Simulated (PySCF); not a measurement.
**A series of trigonal bipyramidal complexes of Mn(II)**

All values are computed with PySCF: state-averaged CASSCF of the d shell with SC-NEVPT2, spin-free X2C, triple-zeta basis on the metal and double-zeta on the ligands, mean-field spin-orbit coupling; DFT geometries.

```csv
complex,point group,M–L / Å,L–M–L / ° (cis),solvent
[Mn(H2O)5]2+,C1,2.11–2.15,88–122,water
[MnCl5]3-,Cs,2.46–2.62,90–122,water
[Mn(NH3)5]2+,C1,2.21–2.27,88–120,water
[Mn(CN)5]3-,C1,2.21–2.35,90–120,water
[MnF5]3-,D3h,2.08–2.12,90–120,water
```

**Question.** What are the ground states and moments?

**Answer.** 
| complex | shell | ground state (NEVPT2) | total orbital splitting (CASSCF fit) / cm⁻¹ | μeff(300 K) / μB |
| --- | --- | --- | --- | --- |
| [Mn(H2O)5]2+ | d5 | 6S-like | 8787 | 5.92 |
| [MnCl5]3- | d5 | 6A' | 4806 | 5.92 |
| [Mn(NH3)5]2+ | d5 | 6S-like | 9386 | 5.92 |
| [Mn(CN)5]3- | d5 | 6S-like | 10077 | 5.92 |
| [MnF5]3- | d5 | 6A1' | 7308 | 5.92 |

Run times: 5 timed runs behind this (inputs of 6 to 21 atoms) took 7.2 to 30 s of wall time each (median 12 s), on one thread of AMD EPYC 9R45 or Arm Neoverse V2. The hosts were shared, so the times are rough.
